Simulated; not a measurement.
All-electron atom: Fr V in [Hg] 6p3 (the NIST ground configuration).

All-electron calculation, Dirac Kohn-Sham, PBE, spin-unpolarised, spherical densities, point nucleus; open shells fill j = l - 1/2 first. Program: a radial shooting solver on a logarithmic mesh with Libxc functionals.

Energy parts (eV):
total: -661924.17
kinetic: 789884.01
electron-nucleus: -1687623.74
Hartree: 247564.23
exchange-correlation: -11748.66

Orbitals (lengths in bohr, moments of r in powers of bohr; <r^-3> diverges for s and p1/2):
| orbital | occ. | eigenvalue (eV) | <r^-3> |
|---|---|---|---|
| 1s1/2 | 2 | -101251.9 | - |
| 2s1/2 | 2 | -18536.10 | - |
| 2p1/2 | 2 | -17837.82 | - |
| 2p3/2 | 4 | -14927.55 | 28870 |
| 3s1/2 | 2 | -4601.394 | - |
| 3p1/2 | 2 | -4285.589 | - |
| 3p3/2 | 4 | -3625.180 | 6990 |
| 3d3/2 | 4 | -3116.712 | 1236 |
| 3d5/2 | 6 | -2979.165 | 980.6 |
| 4s1/2 | 2 | -1143.291 | - |
| 4p1/2 | 2 | -1003.734 | - |
| 4p3/2 | 4 | -836.6575 | 1782 |
| 4d3/2 | 4 | -611.9946 | 291.0 |
| 4d5/2 | 6 | -580.9225 | 225.2 |
| 4f5/2 | 6 | -287.2558 | 52.92 |
| 4f7/2 | 8 | -279.6341 | 49.86 |
| 5s1/2 | 2 | -260.4633 | - |
| 5p1/2 | 2 | -209.2667 | - |
| 5p3/2 | 4 | -173.4126 | 379.6 |
| 5d3/2 | 4 | -99.5823 | 47.93 |
| 5d5/2 | 6 | -94.5621 | 36.52 |
| 6s1/2 | 2 | -65.2090 | - |
| 6p1/2 | 2 | -51.1812 | - |
| 6p3/2 | 1 | -45.2527 | 62.84 |

The highest occupied level is 6p3/2 at -45.253 eV. Summed over all electrons, <r^2> = 43.29 bohr^2, which gives a Langevin (diamagnetic) susceptibility term of -34.3 x 10^-6 cm^3/mol.

The run behind this took 0.2 s of wall time on one thread (processor not recorded).
